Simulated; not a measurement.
`C[SiH]([GaH2])[GeH2][GeH3]`. Total charge 0; spin multiplicity 1.

```xyz
16

C    -0.0597   -1.8783   -0.8605
Si    0.9072   -0.6602    0.2039
Ga    1.5178   -1.4655    2.3827
Ge   -0.4391    1.2796    0.5715
Ge   -1.2032    2.2095   -1.5343
H    -0.9568   -2.2163   -0.3372
H    -0.3666   -1.4172   -1.8018
H     0.5460   -2.7569   -1.0930
H     2.1046   -0.1755   -0.5459
H     0.7381   -2.6584    3.0544
H     2.6464   -0.7561    3.2179
H    -1.6757    0.9225    1.4241
H     0.3436    2.3585    1.3458
H    -1.9968    1.1481   -2.3172
H     0.0045    2.6324   -2.3878
H    -2.1102    3.4338   -1.3227
```

What are the harmonic wavenumbers in cm⁻¹ at PBE0-D4/def2-TZVP (finite differences of forces, unscaled)? (An estimate is asked.)

The program gave: 16, 41, 65, 71, 92, 130, 142, 157, 262, 302, 310, 365, 394, 443, 452, 547, 597, 626, 654, 687, 716, 748, 792, 809, 862, 882, 884, 889, 1274, 1450, 1452, 1940, 1952, 2112, 2126, 2138, 2147, 2151, 2181, 3051, 3136, 3139.

Is this a minimum?

Yes, all 42 modes are real.

Give the ideal-gas thermochemistry at 298.15 K and 1 bar (rigid rotor, harmonic oscillator; point group C1, symmetry number 1).

Zero-point energy 258.3 kJ/mol; H(298) − E = 294.3 kJ/mol; entropy 495.9 J/(mol·K), of which translation 178.5, rotation 131.5, vibration 185.9; G(298) − E = 146.4 kJ/mol. Modes under 100 cm⁻¹ are hindered rotations or soft bends, so the harmonic entropy is rough.

Rotational constants (cm⁻¹)?

0.08414, 0.01166, 0.01059.

Wall-clock times of runs on this molecule (16 atoms): PBE0-D4/def2-TZVP relaxation, 1.8 min; PBE0-D4/def2-TZVP vibrational analysis, 2.4 min. They ran on one NVIDIA H100 GPU, with 2 threads of AMD EPYC 7R13. The hosts and some GPUs were shared, so the times are rough. The program was a development build.
